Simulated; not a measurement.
`C[SiH2]P` + `[F][GeH3]` → `C[SiH2][GeH2][F]` + PH₃ at 500 K and 1 bar (formal exchange of groups at the Si–P bond).

Calculated with an electronic-structure code (gas phase, PBE0-D4/def2-TZVP geometries, no zero-point term in ΔE). CCSD(T)/CBS adds triple-zeta CCSD(T) − MP2 to the extrapolated MP2 energy (def2 sets, frozen cores). This one scheme is used for every species. For Ge outer-core shells are correlated without core-valence functions, which leaves a few kJ/mol of doubt a bond. Scalar relativity is left out up to krypton. Each species was taken in one conformer, which may not be the lowest.

```
           species  CCSD(T)/CBS energy (Eh)  H − E (kJ/mol)  S (J/(mol·K))
        `C[SiH2]P`               -672.28696           228.8          376.9
       `[F][GeH3]`              -2177.72589            90.4          283.2
`C[SiH2][GeH2][F]`              -2507.28809           238.9          435.2
               PH₃               -342.72256            81.5          231.4
```

H − E and S are ideal-gas, rigid-rotor, harmonic terms from PBE0-D4/def2-TZVP, for one conformer and one mirror image of each species. 1 Eh = 2625.50 kJ/mol, R = 8.31446 J/(mol·K).

Question: By hand: ΔE, ΔH, ΔS and ΔG.

Answer: ΔE = (-2507.28809) + (-342.72256) − (-672.28696) − (-2177.72589) = 0.00220 Eh = 5.8 kJ/mol. Δ(H − E) = 238.9 + 81.5 − 228.8 − 90.4 = 1.2, so ΔH = 7.0 kJ/mol. ΔS = 435.2 + 231.4 − 376.9 − 283.2 = 6.5 J/(mol·K). ΔG = 7.0 − 500 × (6.5)/1000 = 3.8 kJ/mol.

Question: By hand: the equilibrium constant, and the temperature at which ΔG would vanish if ΔH and ΔS stayed fixed.

Answer: log₁₀ K = −ΔG/(RT ln 10) = -0.4. ΔG = 0 at ΔH/ΔS = 1077 K, though so small a ΔH makes that figure unsure.

TΔS isn't small against ΔH here. The sign of ΔG lies within the doubt. A doubt of 5 kJ/mol in ΔE shifts log₁₀ K by 0.5 here. Other conformers and mirror images would add mixing entropy, several J/(mol·K) or more a flexible species. Modes under 60 cm⁻¹, often nearly free rotors, make the harmonic entropy too high. These are equilibria of isolated gas molecules and say nothing of rates. Largest T1 diagnostic: 0.013 (customary marks: 0.02 for closed shells, 0.045 for open ones).

Wall times of runs on species here (4 to 11 atoms): PBE0-D4/def2-TZVP relaxation (4 runs), 2.5 to 41 s each; PBE0-D4/def2-TZVP vibrational analysis (4 runs), 8.5 s to 2.4 min each. They ran on 2 to 4 threads of Arm Neoverse V1 or Arm Neoverse V2 (where recorded). Some hosts were shared, and the program was a development build.
